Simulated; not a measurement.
Reactions of `C=C=[CH][ZnH]`.

Calculated with an electronic-structure code (gas phase, PBE0-D4/def2-TZVP geometries, no zero-point term in ΔE). CBS: MP2 limit from def2 TZ/QZ plus the TZ coupled-cluster correction, frozen cores. This one scheme is used for every species. Functionals use def2-TZVPP. Scalar relativity is left out up to krypton.

| reaction | PBE0-D4 (kJ/mol) |
| --- | --- |
| `C=C=[CH][ZnH]` + HCl → `C=C=CCl` + `[ZnH2]` | 81 |
| `C=C=[CH][ZnH]` + CH₃OH → `C[O][ZnH]` + `C=C=C` | -22 |
| `C=C=[CH][ZnH]` + H–F → `[F][ZnH]` + `C=C=C` | -69 |
| `C=C=[CH][ZnH]` + `BS` → `B[S][ZnH]` + `C=C=C` | -81 |
| `C=C=[CH][ZnH]` + CH₃NH₂ → `C[NH][ZnH]` + `C=C=C` | 4 |

**Question.** Give the CCSD(T)/CBS values in the same order. (An estimate is asked.)

**Answer.** The program gave: 88, -29, -75, -84, -2 kJ/mol.

Largest T1 diagnostic: 0.018, for `[F][ZnH]`.

Wall times of runs on species here: PBE0-D4/def2-TZVP vibrational analysis (13 runs), 1.2 s to 2.4 min each. They ran on 2 to 4 threads of various AMD EPYC, Arm Neoverse and Intel Xeon processors (where recorded). Some shared hosts; development build.
